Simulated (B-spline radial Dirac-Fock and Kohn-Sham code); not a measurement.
Compton profile of Ac⁵⁵⁺

System: the Ac⁵⁵⁺ ion, 1s2 2s2 2p6 3s2 3p6 3d10 4s2 4p4.

Model: the impulse approximation on Dirac-Fock densities. Program: a radial atomic solver. pz is in atomic units of momentum; subshell profiles are per electron, for a selection of subshells; open shells are spread over both j values by their weights.

| pz | J total | J 3s1/2 | J 3d3/2 | J 4s1/2 | J 4p3/2 |
| --- | --- | --- | --- | --- | --- |
| 0 | 1.228 | 0.0595 | 0.0247 | 0.102 | 0.0687 |
| 0.5 | 1.224 | 0.0592 | 0.0247 | 0.100 | 0.0687 |
| 0.6 | 1.223 | 0.0591 | 0.0247 | 0.0995 | 0.0687 |
| 0.8 | 1.219 | 0.0588 | 0.0247 | 0.0978 | 0.0687 |
| 1 | 1.213 | 0.0585 | 0.0247 | 0.0957 | 0.0687 |
| 1.2 | 1.207 | 0.0580 | 0.0247 | 0.0931 | 0.0686 |
| 1.4 | 1.199 | 0.0575 | 0.0247 | 0.0902 | 0.0684 |
| 1.6 | 1.191 | 0.0569 | 0.0247 | 0.0870 | 0.0682 |
| 1.8 | 1.181 | 0.0562 | 0.0247 | 0.0835 | 0.0679 |
| 2 | 1.171 | 0.0555 | 0.0247 | 0.0798 | 0.0676 |
| 2.5 | 1.140 | 0.0534 | 0.0247 | 0.0697 | 0.0661 |
| 3 | 1.104 | 0.0509 | 0.0247 | 0.0593 | 0.0637 |
| 4 | 1.021 | 0.0451 | 0.0247 | 0.0401 | 0.0560 |
| 5 | 0.9316 | 0.0387 | 0.0246 | 0.0259 | 0.0451 |
| 7 | 0.7688 | 0.0260 | 0.0244 | 0.0146 | 0.0227 |
| 10 | 0.6023 | 0.0121 | 0.0230 | 0.0133 | 0.00810 |
| 15 | 0.4002 | 0.00501 | 0.0175 | 0.00441 | 0.00638 |
| 20 | 0.2487 | 0.00474 | 0.0108 | 0.00160 | 0.00234 |
| 30 | 0.1070 | 0.00214 | 0.00293 | 0.00101 | 0.000538 |
| 40 | 0.05324 | 0.000486 | 0.000728 | 0.000234 | 0.000447 |
| 60 | 0.01791 | 0.000152 | 5.95e-05 | 4.92e-05 | 0.000121 |
| 100 | 0.004177 | 8.14e-05 | 1.46e-06 | 2.74e-05 | 8.17e-06 |

J(0) = 1.228. The 4s1/2 subshell gives the largest part, 17 %.

Mean momentum ⟨p⟩ by subshell (a.u.): 1s1/2 105, 2s1/2 37.3, 2p1/2 48.5, 2p3/2 39.8, 3s1/2 19.0, 3p1/2 22.5, 3p3/2 20.0, 3d3/2 23.9, 3d5/2 23.1, 4s1/2 11.8, 4p1/2 13.2, 4p3/2 12.3.

Values without a named source are computed, but for edge energies of neutral atoms, which are taken from tables.
